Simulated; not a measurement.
Program: an electronic-structure code. Geometries: PBE0-D4/def2-TZVP. ΔE: electronic, gas phase. CCSD(T)/CBS is the MP2 limit (def2-TZVPP, def2-QZVPP) plus CCSD(T) − MP2 in def2-TZVPP, frozen cores. DFT in def2-TZVPP. B3LYP here is the variant with VWN-RPA as its local correlation; programs differ in this. HSE06 is defined as in plane-wave codes. For Ge outer-core shells are correlated without core-valence functions, which leaves a few kJ/mol of doubt a bond. Scalar relativity is left out up to krypton. Each species was taken in one conformer, which may not be the lowest.

`[Cl][AlH][GeH3]` + `C=C[SiH2]N` → `C=[CH][AlH][Cl]` + `N[SiH2][GeH3]`  (redistribution)

`[Cl][AlH][GeH3]`:

Cartesian coordinates in Å:
```
Cl 2.718 -0.706 -0.849
Al 1.092 0.603 -0.599
Ge -0.934 -0.328 0.458
H 1.295 2.084 -1.110
H -1.494 -1.504 -0.364
H -0.623 -0.866 1.867
H -2.055 0.719 0.597
```

`C=C[SiH2]N`:

Z-matrix (Å, degrees):
```
Si
C 1 1.865
N 1 1.715 2 114.9
H 1 1.488 2 108.4 3 -120.8
H 1 1.488 2 108.4 3 120.8
C 2 1.330 1 123.1 3 0.1
H 2 1.091 1 118.8 3 -179.9
H 3 1.006 1 121.5 2 75.9
H 3 1.006 1 121.5 2 -76.3
H 6 1.087 2 122.6 1 180.0
H 6 1.087 2 121.2 1 -0.0
```

`C=[CH][AlH][Cl]`:

Z-matrix (Å, degrees):
```
C
C 1 1.335
H 1 1.088 2 121.8
H 1 1.088 2 122.6 3 180.0
Al 2 1.929 1 121.5 3 0.1
H 2 1.090 1 117.1 3 -180.0
Cl 5 2.104 2 116.6 1 -0.2
H 5 1.576 2 125.7 1 179.8
```

`N[SiH2][GeH3]`:

Z-matrix (Å, degrees):
```
Si
Ge 1 2.379
N 1 1.723 2 108.4
H 1 1.496 2 107.9 3 -126.0
H 1 1.487 2 110.7 3 117.5
H 2 1.539 1 111.0 3 173.1
H 2 1.542 1 110.4 3 53.9
H 2 1.538 1 111.7 3 -65.9
H 3 1.008 1 119.6 2 166.2
H 3 1.007 1 119.8 2 -51.1
```

| level | ΔE (kJ/mol) | difference from CCSD(T)/CBS |
| --- | --- | --- |
| PBE-D4 | 9.8 | 0.0 |
| revPBE-D4 | 9.1 | -0.7 |
| r2SCAN-D4 | 9.1 | -0.7 |
| B3LYP-D4 | 8.8 | -1.0 |
| r2SCANh-D4 | 9.4 | -0.4 |
| BHLYP-D4 | 9.6 | -0.2 |
| CAM-B3LYP-D4 | 9.5 | -0.3 |
| B2PLYP | 9.0 | -0.8 |
| PBE | 10.3 | 0.5 |
| BLYP | 9.0 | -0.8 |
| HSE06 | 10.9 | 1.1 |
| HF/def2-SVP | 8.9 | -0.9 |
| HF/def2-TZVPP | 11.3 | 1.5 |
| MP2/def2-TZVPP | 7.9 | -1.9 |
| SCS-MP2/def2-TZVPP | 8.4 | -1.4 |
| CCSD/CBS(def2) | 10.3 | 0.5 |
| CCSD(T)/CBS | 9.8 | 0 |

Largest T1 diagnostic among the species: 0.011.

Leaving LDA and LC-ωPBE aside and taking each functional with its dispersion term where it has one, the values, not all of them listed here, spread over 5.4 kJ/mol, from B97M-V to HSE06-D4.

CCSD(T)/CBS has its own doubt, a few kJ/mol and more with outer-core shells, so smaller differences from it don't rank the levels.

Wall-clock times of runs on species here (7 to 11 atoms): revPBE-D4/def2-TZVPP single point (4 runs), 1.4 to 4.7 s each; PBE0-D4/def2-TZVPP single point (4 runs), 1.9 to 6.5 s each; CCSD(T)/def2-SVP single point (4 runs), 1.7 to 8 s each; r2SCAN-D4/def2-TZVPP single point (4 runs), 2.6 to 12 s each; MP2/def2-QZVPP single point (4 runs), 12 to 51 s each; PBE0-D4/def2-TZVP vibrational analysis (4 runs), 51 s to 5.3 min each. They ran on 2 threads of Arm Neoverse V1 (where recorded). Some hosts were shared with other jobs. The program was a development build.
